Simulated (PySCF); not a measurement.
Isomers of C3H8Ge. Theory: PBE0-D3(BJ)/def2-SVP geometry optimisation, gas phase in PySCF. Energies are electronic, without zero-point or thermal terms, for one conformer each. No frequencies were run at this level. Point groups hold within 0.08 Å.

Task: Rank from lowest to highest electronic energy at this level (kcal/mol).
A. `C1[CH2][GeH2][CH2]1`
B. Ge(eta1-allyl)H3 (`C=C[CH2][GeH3]`)
C. `C=[C](C)[GeH3]`

Result: A (0.0), C (5.1), B (5.2).

Neighbours under 2.5 kcal/mol apart (C=[C](C)[GeH3] and [H][Ge]([H])([H])[CH2]C=C) can change places with a better method, another conformer or zero-point energy.

| SMILES | E (Eh) | E rel (kcal/mol) | dipole (D) | point group | A, B, C (MHz) |
| --- | --- | --- | --- | --- | --- |
| C1[CH2][GeH2][CH2]1 | -2195.35829 | 0.0 | 0.34 | Cs | 8744, 4183, 3165 |
| C=[C](C)[GeH3] | -2195.35013 | 5.1 | 0.67 | Cs | 8468, 2842, 2216 |
| [H][Ge]([H])([H])[CH2]C=C | -2195.34999 | 5.2 | 0.46 | C1 | 14842, 1939, 1872 |

Task: As an exercise, what shares would exp(−E/RT) give at 1000 K from these electronic energies alone (no entropy, no degeneracies)?

Result: RT = 1.987 kcal/mol: C1[CH2][GeH2][CH2]1 87.1 %, C=[C](C)[GeH3] 6.6 %, [H][Ge]([H])([H])[CH2]C=C 6.3 %.

Timing: 3 timed runs behind this (PBE0-D3(BJ)/def2-SVP geometry optimisation; inputs of 12 atoms) took 13 to 38 s of wall time each, on one thread of Arm Neoverse V2 (where recorded). Some hosts were shared with other jobs, which can slow a run.
